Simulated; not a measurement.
`C=C[SiH](O)O` + `[OH][AlH][CH2]F` → `C=C[Si](O)(O)F` + `[CH3][AlH][OH]`  (redistribution)

Computed with an electronic-structure code on PBE0-D4/def2-TZVP structures; ΔE is electronic, products minus reactants. CCSD(T)/CBS adds triple-zeta CCSD(T) − MP2 to the extrapolated MP2 energy (def2 sets, frozen cores). DFT in def2-TZVPP. B3LYP here is the variant with VWN-RPA as its local correlation; programs differ in this. One conformer a species, not always the lowest.

Q: Is it downhill or uphill in electronic energy at CCSD(T)/CBS, and by how much? (Best estimate.)

A: The calculation gave: Downhill: ΔE = -286.7 kJ/mol.

Q: What do these levels give: revPBE-D4, BLYP-D4, B3LYP-D4, ωB97X-V, B2PLYP, BLYP, PBE0, CAM-B3LYP, RPA@PBE/def2-TZVPP, HF/def2-TZVPP, MP2/def2-TZVPP, SCS-MP2/def2-QZVPP? (Best estimate.)

A: The calculation gave: revPBE-D4 -265.5, BLYP-D4 -266.9, B3LYP-D4 -275.3, ωB97X-V -274.8, B2PLYP -281.5, BLYP -263.8, PBE0 -275.2, CAM-B3LYP -277.9, RPA@PBE/def2-TZVPP -270.4, HF/def2-TZVPP -284.0, MP2/def2-TZVPP -294.5, SCS-MP2/def2-QZVPP -288.1 kJ/mol.

Largest T1 diagnostic among the species: 0.012.

Leaving LDA and LC-ωPBE aside and taking each functional with its dispersion term where it has one, the values, not all of them listed here, spread over 24.4 kJ/mol, from r2SCAN0-D4 to revPBE-D4. LDA lies −9.1 kJ/mol from PBE without D4. From PBE to PBE0 (25 % exact exchange), in def2-TZVPP and without D4, ΔE moves by −9.9 kJ/mol.

Wall times of runs on species here (8 to 11 atoms): BLYP-D4/def2-TZVPP single point (4 runs), 1.8 to 2.6 s each; PBE0-D4/def2-TZVPP single point (4 runs), 2.5 to 3.4 s each; wB97X-V/def2-TZVPP single point (4 runs), 6.5 to 10 s each; PBE0-D4/def2-TZVP vibrational analysis (4 runs), 98 s to 3 min each. They ran on 2 to 4 threads of Arm Neoverse V1 or Arm Neoverse V2 (where recorded). Some hosts were shared, so the times are rough. The program was a development build.
